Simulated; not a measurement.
Born–Oppenheimer molecular dynamics of AlCl₂FH (5 atoms, charge 0, multiplicity 2). It starts at the highest image of a converged band. Of that band: A vibrational analysis at the climbing image gives 3 clearly imaginary modes (1279i, 235i, 52i cm⁻¹): a point of higher order, so a lower path passes nearby.

These are results of UKS B3LYP-D4/def2-SVP, not measurements.

```yaml
ensemble: NVE (velocity Verlet)
time_step: 0.5 fs
steps_asked: 200
starting_velocities_drawn_for: 300 K
seed: 3957
```

First frame:

```xyz
5
Properties=species:S:1:pos:R:3
Al 0.000 0.000 0.017
F 0.000 0.000 1.898
Cl 1.840 0.000 -1.033
Cl -1.840 0.000 -1.033
H 0.000 0.000 3.021
```

(1) What does the run give?

(2) What happens to the structure?

(3) How do temperature and energy run in time?

## Answers

(1) The run went to its last step.

```
steps done                                               : 200
time covered                                             : 100 fs
mean temperature over the second half                    : 1599 K
spread of the potential energy over the second half      : 8.0 meV per atom
mean potential energy of the second half above the start : -100.8 meV per atom
```

The conserved energy stayed within 0.43 meV per atom of its start (net change -0.37 meV per atom), so the integration is sound. The system heated up, since it started high on the potential surface and ran downhill. A run of 0.1 ps of so small a system gives no equilibrium averages.

(2) The step under study would form F2–H5 and break Al1–F2. These pairs go: F2–H5 1.12 → 0.90 Å, Al1–F2 1.88 → 3.90 Å. In the last frame they stand as after the step (other bonds may differ from the relaxed reactants and products). It ends as AlCl2 + FH. Pairs count as bonded within 1.25 times the sum of covalent radii (0.12 Å more for H–H). Another seed would give other details.

(3) 
| time (fs) | T (K) | potential energy less start (eV) | conserved less start (meV/atom) |
| --- | --- | --- | --- |
| 0.0 | 300 | 0.000 | 0.00 |
| 3.0 | 312 | -0.005 | -0.02 |
| 6.0 | 255 | 0.018 | -0.01 |
| 9.0 | 286 | 0.005 | -0.03 |
| 12.0 | 325 | -0.010 | -0.03 |
| 15.0 | 273 | 0.010 | 0.00 |
| 18.0 | 345 | -0.018 | 0.01 |
| 21.0 | 483 | -0.072 | -0.15 |
| 24.0 | 536 | -0.092 | -0.08 |
| 27.0 | 622 | -0.125 | -0.01 |
| 30.0 | 775 | -0.184 | -0.03 |
| 33.0 | 850 | -0.213 | 0.08 |
| 36.0 | 1124 | -0.321 | -0.24 |
| 39.0 | 1098 | -0.309 | 0.05 |
| 42.0 | 1250 | -0.369 | -0.04 |
| 45.0 | 1458 | -0.451 | -0.32 |
| 48.0 | 1379 | -0.418 | 0.03 |
| 51.0 | 1439 | -0.441 | 0.11 |
| 54.0 | 1608 | -0.508 | -0.24 |
| 57.0 | 1588 | -0.500 | -0.10 |
| 60.0 | 1525 | -0.474 | 0.24 |
| 63.0 | 1619 | -0.512 | -0.05 |
| 66.0 | 1742 | -0.561 | -0.32 |
| 69.0 | 1642 | -0.520 | -0.02 |
| 72.0 | 1585 | -0.498 | 0.11 |
| 75.0 | 1778 | -0.575 | -0.42 |
| 78.0 | 1753 | -0.565 | -0.39 |
| 81.0 | 1557 | -0.487 | 0.13 |
| 84.0 | 1623 | -0.513 | -0.12 |
| 87.0 | 1693 | -0.542 | -0.37 |
| 90.0 | 1535 | -0.479 | -0.03 |
| 93.0 | 1413 | -0.430 | 0.26 |
| 96.0 | 1495 | -0.464 | -0.10 |
| 99.0 | 1549 | -0.486 | -0.31 |

The run took 5.9 min on 2 threads of Arm Neoverse V2 (shared host), peak memory 0.19 GiB.
